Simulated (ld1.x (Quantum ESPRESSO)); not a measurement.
## BP86 TM dataset for iodine (I), scalar-relativistic all-electron reference.

ld1.x (Quantum ESPRESSO) 7.5 was run on this input:

```
&input
   title='I', zed=53., rel=1, dft='BP', iswitch=3,
   config='[Kr] 4d10 5s2 5p2',
   nld=3, rlderiv=1.35, eminld=-18.0, emaxld=5.0, deld=0.04
 /
 &inputp
   pseudotype=2, tm=.true., lloc=0,
   nlcc=.false.,
   file_pseudopw='I.UPF', file_wfcaegen='ae.wfc', file_wfcncgen='nc.wfc', file_beta='beta', file_chi='chi'
 /
3
4P  2  1   6.00   0.00  1.15  1.15  0.0
4D  3  2  10.00   0.00  1.00  1.00  0.0
4S  1  0   2.00   0.00  1.25  1.25  0.0
 &test
   configts(1)='4s2 4p6 4d10 5s2 5p2'
 /
```

Command:

```bash
ld1.x < I.in > I.out
```

The program printed (shortened: banner, matrices, multipoles, cross overlaps and the repeated all-electron block are left out):

```
Program LD1 v.7.5
     --------------------------- All-electron run ----------------------------

     I
     scalar relativistic calculation

     atomic number is 53.00
     dft =BP   lsd =0 sic =0 latt =0  beta=0.20 tr2=1.0E-14
     Exchange-correlation= BP
                           (   1   1   1   1   0   0   0)
     mesh =1247 r(mesh) =  99.95380 a.u. xmin = -7.00 dx = 0.01250
     1 Ry =  13.60569312 eV, c = 137.03599908

     n l     nl                  e(Ry)          e(Ha)          e(eV)
     1 0     1S 1( 2.00)     -2427.2171     -1213.6086    -33023.9714
     2 0     2S 1( 2.00)      -377.0417      -188.5208     -5129.9134
     2 1     2P 1( 6.00)      -338.6578      -169.3289     -4607.6744
     3 0     3S 1( 2.00)       -78.0163       -39.0082     -1061.4660
     3 1     3P 1( 6.00)       -65.5784       -32.7892      -892.2402
     4 0     4S 1( 2.00)       -15.6537        -7.8268      -212.9788
     4 1     4P 1( 6.00)       -11.7529        -5.8765      -159.9067
     3 2     3D 1(10.00)       -46.9504       -23.4752      -638.7923
     4 2     4D 1(10.00)        -6.0609        -3.0305       -82.4628
     5 0     5S 1( 2.00)        -3.4299        -1.7150       -46.6667
     5 1     5P 1( 2.00)        -2.5339        -1.2670       -34.4756

     final scf error:  3.0E-15 reached in  28 iterations

     Etot =  -14230.784583 Ry,   -7115.392292 Ha, -193619.687941 eV

     Ekin =   14938.100823 Ry,    7469.050412 Ha,  203243.215641 eV
     Encl =  -34313.348256 Ry,  -17156.674128 Ha, -466856.886395 eV
     Eh   =    5506.937958 Ry,    2753.468979 Ha,   74925.707902 eV
     Exc  =    -362.475108 Ry,    -181.237554 Ha,   -4931.725090 eV

     normalization and overlap integrals

     s(1S/1S) =  1.000000  <r> =   0.0272  <r2> =    0.0010  r(max) =   0.0175
     s(2S/2S) =  1.000000  <r> =   0.1172  <r2> =    0.0162  r(max) =   0.0995
     s(2P/2P) =  1.000000  <r> =   0.1025  <r2> =    0.0128  r(max) =   0.0794
     s(3S/3S) =  1.000000  <r> =   0.3141  <r2> =    0.1127  r(max) =   0.2843
     s(3P/3P) =  1.000000  <r> =   0.3121  <r2> =    0.1130  r(max) =   0.2807
     s(4S/4S) =  1.000000  <r> =   0.7394  <r2> =    0.6176  r(max) =   0.6820
     s(4P/4P) =  1.000000  <r> =   0.7911  <r2> =    0.7129  r(max) =   0.7169
     s(3D/3D) =  1.000000  <r> =   0.2886  <r2> =    0.0986  r(max) =   0.2327
     s(4D/4D) =  1.000000  <r> =   0.9159  <r2> =    0.9799  r(max) =   0.7728
     s(5S/5S) =  1.000000  <r> =   1.8280  <r2> =    3.7416  r(max) =   1.6565
     s(5P/5P) =  1.000000  <r> =   2.1074  <r2> =    4.9859  r(max) =   1.8771

     ------------------------ End of All-electron run ------------------------

     --------------------- Generating NC pseudopotential ---------------------

      Generating local pot.: lloc=0, matching radius rcloc =   1.2500

      Wfc   4P  rcut= 1.138  Using Troullier-Martins method

      Wfc   4D  rcut= 1.005  Using Troullier-Martins method

       Warning: n=2, l=0 expected 1 nodes, found 2
       Setting wfc to zero for this iteration
       (This warning will only be printed once per wavefunction)

     ------------------- End of pseudopotential generation -------------------

     Computing logarithmic derivative in   1.34781

       Warning: n=2, l=1 expected 0 nodes, found 1
       Setting wfc to zero for this iteration
       (This warning will only be printed once per wavefunction)

       Warning: n=3, l=1 expected 1 nodes, found 2
       Setting wfc to zero for this iteration
       (This warning will only be printed once per wavefunction)

     Computing logarithmic derivative in   1.34781
     Computing the partial wave expansion
       no projector for channel:   0
     R is outside the sphere for l=    1 j= 0.00
     R is outside the sphere for l=    2 j= 0.00

     ---------------------- Testing the pseudopotential ----------------------

     I
     scalar relativistic calculation

     atomic number is 53.00   valence charge is 25.00
     dft =BP   lsd =0 sic =0 latt =0  beta=0.20 tr2=1.0E-14
     mesh =1247 r(mesh) =  99.95380 xmin = -7.00 dx = 0.01250

     n l     nl             e AE (Ry)        e PS (Ry)    De AE-PS (Ry)
     1 0     4S   1( 2.00)      -15.65365      -15.65364       -0.00001
     2 1     4P   1( 6.00)      -11.75293      -11.75296        0.00003
     3 2     4D   1(10.00)       -6.06090       -6.06097        0.00007
     2 0     5S   1( 2.00)       -3.42994       -4.13252        0.70259  !
     3 1     5P   1( 2.00)       -2.53391       -2.75801        0.22410  !

     eps = 9.9E-15  iter = 63

     Etot =  -14230.784583 Ry,   -7115.392292 Ha, -193619.687941 eV
     Etotps =  -607.936720 Ry,    -303.968360 Ha,   -8271.400457 eV

     Ekin =     218.051191 Ry,     109.025595 Ha,    2966.737588 eV
     Encl =   -1189.686026 Ry,    -594.843013 Ha,  -16186.502978 eV
     Ehrt =     444.829811 Ry,     222.414906 Ha,    6052.217907 eV
     Ecxc =     -43.063366 Ry,     -21.531683 Ha,    -585.906936 eV
     Epseu=     -38.068332 Ry,     -19.034166 Ha,    -517.946037 eV

     ---------------------- End of pseudopotential test ----------------------
```

Generation and configuration tests took about 6.9 s on one core of a shared server CPU.

Transferability test of the new file with ld1.x, input:

```
&input
   title='I', zed=53., rel=1, dft='BP', iswitch=2,
   config='[Kr] 4d10 5s2 5p2'
 /
 &test
   file_pseudo='I.UPF', nconf=8,
   configts(1)='4s2 4p6 4d10 5s2 5p2',
   configts(2)='4s2 4p6 4d10 5s2 5p5',
   configts(3)='4s2 4p6 4d10 5s2 5p4',
   configts(4)='4s2 4p6 4d10 5s2 5p3',
   configts(5)='4s2 4p6 4d9 5s2 5p6',
   configts(6)='4s2 4p6 4d10 5s2 5p5.3',
   configts(7)='4s2 4p5 4d10 5s2 5p5',
   configts(8)='4s2 4p6 4d10 5s2 5p4.5'
 /
```

```bash
ld1.x < I.test.in > I.test.out
```

Pseudopotential blocks of its output, shortened (energy terms left out; the distinct warnings before each block abridged to one line each):

```
     Warning: n=2, l=0 expected 1 nodes, found 2
     Warning: n=2, l=1 expected 0 nodes, found 1
     Warning: n=3, l=1 expected 1 nodes, found 2
     ---------------------- Testing the pseudopotential ----------------------

     n l     nl             e AE (Ry)        e PS (Ry)    De AE-PS (Ry)
     1 0     4S   1( 2.00)      -15.65365      -15.65364       -0.00001
     2 1     4P   1( 6.00)      -11.75293      -11.75296        0.00003
     3 2     4D   1(10.00)       -6.06090       -6.06097        0.00007
     2 0     5S   1( 2.00)       -3.42994       -4.13252        0.70259  !
     3 1     5P   1( 2.00)       -2.53391       -2.75801        0.22410  !

     eps = 4.0E-15  iter =117

     Etot =  -14230.784583 Ry,   -7115.392292 Ha, -193619.687942 eV
     Etotps =  -607.936720 Ry,    -303.968360 Ha,   -8271.400457 eV

     ---------------------- End of pseudopotential test ----------------------

          Warning: convergence not achieved
     Warning: n=1, l=0 expected 0 nodes, found 1
     Warning: n=3, l=2 expected 0 nodes, found 1
     ---------------------- Testing the pseudopotential ----------------------

     n l     nl             e AE (Ry)        e PS (Ry)    De AE-PS (Ry)
     1 0     4S   1( 2.00)      -13.27938       -0.00000      -13.27938  !
     2 1     4P   1( 6.00)       -9.38159       -0.20278       -9.17881  !
     3 2     4D   1(10.00)       -3.70153       -0.06842       -3.63311  !
     2 0     5S   1( 2.00)       -1.28951       -0.09021       -1.19931  !
     3 1     5P   1( 5.00)       -0.52894       -0.00007       -0.52887  !

     eps = 1.6E+00  iter =201

     Etot =  -14235.247602 Ry,   -7117.623801 Ha, -193680.410400 eV
     Etotps =   -10.691453 Ry,      -5.345727 Ha,    -145.464635 eV
     dEtot_ae =      -4.463018 Ry
     dEtot_ps =     597.245267 Ry,   Delta E=    -601.708285 Ry

     ---------------------- End of pseudopotential test ----------------------

          Warning: convergence not achieved
     ---------------------- Testing the pseudopotential ----------------------

     n l     nl             e AE (Ry)        e PS (Ry)    De AE-PS (Ry)
     1 0     4S   1( 2.00)      -13.98259      -13.84639       -0.13620  !
     2 1     4P   1( 6.00)      -10.08434       -9.95158       -0.13276  !
     3 2     4D   1(10.00)       -4.40221       -4.27485       -0.12736  !
     2 0     5S   1( 2.00)       -1.94017       -2.47588        0.53571  !
     3 1     5P   1( 4.00)       -1.13723       -1.25019        0.11296  !

     eps = 1.1E-13  iter =201

     Etot =  -14234.420909 Ry,   -7117.210454 Ha, -193669.162669 eV
     Etotps =  -611.906958 Ry,    -305.953479 Ha,   -8325.418293 eV
     dEtot_ae =      -3.636325 Ry
     dEtot_ps =      -3.970238 Ry,   Delta E=       0.333912 Ry

     ---------------------- End of pseudopotential test ----------------------

          Warning: convergence not achieved
     ---------------------- Testing the pseudopotential ----------------------

     n l     nl             e AE (Ry)        e PS (Ry)    De AE-PS (Ry)
     1 0     4S   1( 2.00)      -14.77929      -14.70694       -0.07235  !
     2 1     4P   1( 6.00)      -10.88010      -10.80993       -0.07016  !
     3 2     4D   1(10.00)       -5.19405       -5.12715       -0.06689  !
     2 0     5S   1( 2.00)       -2.65867       -3.27212        0.61345  !
     3 1     5P   1( 3.00)       -1.81021       -1.97563        0.16542  !

     eps = 4.0E-13  iter =201

     Etot =  -14232.952290 Ry,   -7116.476145 Ha, -193649.181089 eV
     Etotps =  -610.299235 Ry,    -305.149617 Ha,   -8303.544099 eV
     dEtot_ae =      -2.167706 Ry
     dEtot_ps =      -2.362514 Ry,   Delta E=       0.194808 Ry

     ---------------------- End of pseudopotential test ----------------------

          BEWARE! Errors in PS-KS equations
     ---------------------- Testing the pseudopotential ----------------------

     n l     nl             e AE (Ry)        e PS (Ry)    De AE-PS (Ry)
     1 0     4S   1( 2.00)      -13.83774      -15.54696        1.70922  !
     2 1     4P   1( 6.00)       -9.91438      -11.61152        1.69713  !
     3 2     4D   1( 9.00)       -4.17509       -5.85050        1.67541  !
     2 0     5S   1( 2.00)       -1.42284       -1.42284        0.00000
     3 1     5P   1( 6.00)       -0.60614       -2.24894        1.64281  !

     eps = 3.4E-15  iter = 54

     Etot =  -14231.878137 Ry,   -7115.939069 Ha, -193634.566498 eV
     Etotps =  -607.020377 Ry,    -303.510188 Ha,   -8258.932965 eV
     dEtot_ae =      -1.093554 Ry
     dEtot_ps =       0.916344 Ry,   Delta E=      -2.009897 Ry

     ---------------------- End of pseudopotential test ----------------------

          Warning: convergence not achieved
     ---------------------- Testing the pseudopotential ----------------------

     n l     nl             e AE (Ry)        e PS (Ry)    De AE-PS (Ry)
     1 0     4S   1( 2.00)      -13.09058       -0.00000      -13.09058  !
     2 1     4P   1( 6.00)       -9.19284       -0.00187       -9.19098  !
     3 2     4D   1(10.00)       -3.51308       -0.00000       -3.51308  !
     2 0     5S   1( 2.00)       -1.11127       -0.00000       -1.11127  !
     3 1     5P   1( 5.30)       -0.36240       -0.00000       -0.36240  !

     eps = 1.1E+00  iter =201

     Etot =  -14235.381054 Ry,   -7117.690527 Ha, -193682.226116 eV
     Etotps =    -9.532321 Ry,      -4.766160 Ha,    -129.693832 eV
     dEtot_ae =      -4.596471 Ry
     dEtot_ps =     598.404400 Ry,   Delta E=    -603.000871 Ry

     ---------------------- End of pseudopotential test ----------------------

          Warning: convergence not achieved
     ---------------------- Testing the pseudopotential ----------------------

     n l     nl             e AE (Ry)        e PS (Ry)    De AE-PS (Ry)
     1 0     4S   1( 2.00)      -14.64804      -14.38102       -0.26702  !
     2 1     4P   1( 5.00)      -10.71719      -10.45664       -0.26054  !
     3 2     4D   1(10.00)       -4.96140       -4.72003       -0.24136  !
     2 0     5S   1( 2.00)       -2.10487       -2.69759        0.59271  !
     3 1     5P   1( 5.00)       -1.24454       -1.36650        0.12195  !

     eps = 1.7E-13  iter =201

     Etot =  -14225.216872 Ry,   -7112.608436 Ha, -193543.935369 eV
     Etotps =  -603.009609 Ry,    -301.504804 Ha,   -8204.363689 eV
     dEtot_ae =       5.567711 Ry
     dEtot_ps =       4.927112 Ry,   Delta E=       0.640600 Ry

     ---------------------- End of pseudopotential test ----------------------

          ---------------------- Testing the pseudopotential ----------------------

     n l     nl             e AE (Ry)        e PS (Ry)    De AE-PS (Ry)
     1 0     4S   1( 2.00)      -13.61791      -13.45253       -0.16538  !
     2 1     4P   1( 6.00)       -9.71995       -9.55835       -0.16160  !
     3 2     4D   1(10.00)       -4.03907       -3.88356       -0.15550  !
     2 0     5S   1( 2.00)       -1.60505       -2.10595        0.50089  !
     3 1     5P   1( 4.50)       -0.82382       -0.91262        0.08880  !

     eps = 8.8E-15  iter =132

     Etot =  -14234.910332 Ry,   -7117.455166 Ha, -193675.821604 eV
     Etotps =  -612.446902 Ry,    -306.223451 Ha,   -8332.764598 eV
     dEtot_ae =      -4.125748 Ry
     dEtot_ps =      -4.510181 Ry,   Delta E=       0.384433 Ry

     ---------------------- End of pseudopotential test ----------------------
```
